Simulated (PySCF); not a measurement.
**Finite-field polarisability of Bi⁻ (bismuth, charge -1)**

[Xe] 4f14 5d10 6s2 6p4, high-spin 3P determinant. Computed with PySCF 2.14 in aug-cc-pVTZ-PP with ECP60MDF (6s5p4d2f, 55 functions), with scalar relativity through the core potential. Frozen: 5s2 5p6 5d10. Energy changes in a uniform field (μhartree):

```json
{"axis": "x", "F (au)": "0.0014", "HF": "-104.228", "MP2": "-110.293", "CCSD": "-111.191", "CCSD(T)": "-112.881"}
{"axis": "x", "F (au)": "0.0028", "HF": "-417.195", "MP2": "-441.466", "CCSD": "-445.076", "CCSD(T)": "-451.839"}
{"axis": "y", "F (au)": "0.001", "HF": "-91.405", "MP2": "-90.852", "CCSD": "-94.975", "CCSD(T)": "-96.678"}
{"axis": "y", "F (au)": "0.002", "HF": "-366.477", "MP2": "-362.457", "CCSD": "-380.131", "CCSD(T)": "-386.811"}
```

By symmetry the remaining axis equals x.

Q: Derive α along x at CCSD(T) from the two fields.

A: With ΔE = −αF²/2 − γF⁴/24, α = −(16 ΔE(F) − ΔE(2F))/(6F²) = 115.2 bohr³.

Q: And the mean polarisability at each level?

A: The components xx, yy, zz at CCSD(T) are 115.2, 193.3, 115.2, the third axis being equal by symmetry to one of the two computed. Means: HF 131.8, MP2 135.6, CCSD 138.9, CCSD(T) 141.2 bohr³.

The polarisability of an anion needs two sets of diffuse s and p functions; this basis lacks them, so these values show the method and not the converged property.

Spin-orbit coupling is strong in this species (close to jj coupling), so the high-spin LS determinant is a model state, not a physical level.
